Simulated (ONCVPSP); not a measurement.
Building the ONCV potential for dysprosium (PBE, scalar-relativistic).

ONCVPSP 4.0.1 input, shortened (lines: element, Z, core and valence counts, functional; n l f; lmax; l rc ep ncon nbas qcut; lloc lpopt rc5 dvloc0; l nproj debl; icmod fcfact rcfact), PBE, scalar-relativistic:

```
  Dy 66.00    9    5        4      upf
    1    0    2.00
    2    0    2.00
    2    1    6.00
    3    0    2.00
    3    1    6.00
    3    2   10.00
    4    0    2.00
    4    1    6.00
    4    2   10.00
    4    3   10.00
    5    0    2.00
    5    1    6.00
    6    0    1.00
    6    1    1.00
    3
    0    2.10    0.00    5    8    6.60
    1    2.35    0.00    4    8    6.70
    2    1.90    0.11    4    9    5.80
    3    0.80    0.00    5    9   18.10
    4    5    0.80    1.00
    0    2    1.40
    1    2    2.00
    2    2    2.60
    3    2    3.70
    3    5.75    1.40
```

All-electron outer shells of the reference configuration (PBE, scalar-relativistic, ld1.x):

```tsv
shell	level (eV)	outermost node (bohr)	outermost maximum (bohr)
4d	-154.44	0.26	0.53
5s	-50.40	0.63	1.16
5p	-26.82	0.67	1.33
6s	-4.55	1.57	3.40
4f	-4.54	–	0.54
6p	-1.79	1.91	4.70
```

Task: Does this generation succeed?

Result: No. ONCVPSP 4.0.1 stopped with "sratom123: lschfb convergence ERROR n,l,iter= 4 3 4": the all-electron bound-state solver failed for one shell.

The ONCVPSP run behind this lasted 0.06 s of wall time on one thread (processor not recorded).
